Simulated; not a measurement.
Input:

Input:
```yaml
crystal:
  periodic: [false, false, false]
  atoms:
    - {symbol: Ge, position_ang: [-0.10821585, 0.27256027, -0.13785400]}
    - {symbol: O, position_ang: [-1.22851902, -0.99397578, -0.04157921]}
    - {symbol: F, position_ang: [1.47678438, -0.08556918, 0.52710684]}
basis:
  gaussian:
    orbitals: aug-cc-pVTZ
total_charge: -1
magnetization: {spin_polarized: false}
correlation: {method: ccsd_t, electrons: outside_noble_gas}
```

**Question.** Which total energy does the run end on?

**Answer.** -2250.49693 Eh (CCSD(T)/aug-cc-pVTZ). The basis has 151 functions.

This state (charge -1, singlet) is run at the relaxed geometry of the species with charge 0 and multiplicity 2.
